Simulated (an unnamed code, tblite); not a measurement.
Cost and result up the ladder for `C[Si](C)(C)O[Si](C)(C)O[Si](C)(C)O[Si](C)(C)O[Si](C)(C)O[Si](C)(C)O[Si](C)(C)C` (77 atoms). Total charge 0; singlet. Geometry: PBE-D4/def2-SVP.

```xyz
77

C     4.529    4.606   -0.051
Si    3.343    3.159    0.187
C     3.293    2.635    1.998
C     1.617    3.599   -0.434
O     3.960    1.860   -0.699
Si    3.567    0.730   -1.868
C     2.887    1.557   -3.409
C     5.117   -0.272   -2.197
O     2.361   -0.290   -1.296
Si    1.808   -0.988    0.119
C     3.262   -1.398    1.238
C     0.770   -2.464   -0.361
O     0.849    0.166    0.893
Si   -0.236    0.395    2.149
C     0.573   -0.118    3.769
C    -0.751    2.194    2.135
O    -1.611   -0.523    1.886
Si   -2.521   -1.903    2.158
C    -4.243   -1.341    2.652
C    -1.708   -2.984    3.460
O    -2.588   -2.806    0.755
Si   -3.070   -2.808   -0.854
C    -2.398   -4.372   -1.629
C    -4.949   -2.714   -0.934
O    -2.393   -1.504   -1.650
Si   -2.602    0.136   -2.014
C    -3.541    0.241   -3.650
C    -3.581    0.985   -0.639
C    -0.889    0.894   -2.166
H     5.554    4.333    0.272
H     4.578    4.906   -1.118
H     4.209    5.491    0.538
H     4.303    2.343    2.352
H     2.618    1.765    2.114
H     2.925    3.454    2.650
H     1.160    4.402    0.182
H     1.647    3.955   -1.484
H     0.956    2.711   -0.386
H     1.933    2.073   -3.183
H     3.602    2.300   -3.818
H     2.683    0.803   -4.198
H     5.923    0.366   -2.613
H     5.492   -0.723   -1.256
H     4.917   -1.092   -2.917
H     3.935   -2.138    0.756
H     3.853   -0.483    1.446
H     2.928   -1.821    2.208
H    -0.052   -2.130   -1.026
H     0.310   -2.959    0.516
H     1.384   -3.211   -0.905
H     0.852   -1.191    3.758
H     1.495    0.471    3.949
H    -0.110    0.046    4.628
H    -1.504    2.389    2.925
H     0.118    2.861    2.305
H    -1.202    2.461    1.157
H    -4.657   -0.646    1.895
H    -4.222   -0.807    3.624
H    -4.935   -2.202    2.746
H    -2.318   -3.891    3.646
H    -0.705   -3.316    3.122
H    -1.589   -2.444    4.421
H    -2.790   -5.272   -1.111
H    -2.677   -4.436   -2.700
H    -1.292   -4.388   -1.558
H    -5.411   -3.581   -0.418
H    -5.301   -2.714   -1.986
H    -5.327   -1.792   -0.448
H    -4.543   -0.230   -3.567
H    -3.686    1.295   -3.964
H    -2.985   -0.281   -4.457
H    -3.637    2.080   -0.816
H    -4.621    0.603   -0.581
H    -3.089    0.816    0.340
H    -0.951    1.959   -2.470
H    -0.347    0.838   -1.201
H    -0.279    0.355   -2.918
```

The unnamed code on 2 threads of AMD EPYC 7R13 on a shared host and a share (18 GiB) of an NVIDIA H100 80GB HBM3; xTB runs through tblite. Times are rough, summed over both states, and most runs start from the orbitals of an earlier one. PBE0-D4/def2-SVP serves as the yardstick here, not as an exact answer. The other state is a triplet.

The xTB rows come from tblite. Single mean-field runs in def2-SVP are fitted with def2-universal-jkfit. HOMO above LUMO, or a gap near zero within one spin, warns that the state may not be the lowest or that an electron is smeared out.

xTB has no spin-polarisation term.

```csv
level,functions,wall time,vertical triplet (eV),difference from PBE0-D4/def2-SVP (eV),remarks
GFN1-xTB,247,–,6.95,-0.63,–
GFN2-xTB,199,–,6.20,-1.39,–
PBE-D4/def2-SVP,674,32 s,6.29,-1.30,gap within one spin near zero (triplet)
PBE0-D4/def2-SVP,674,36 s,7.59,0.00,–
```
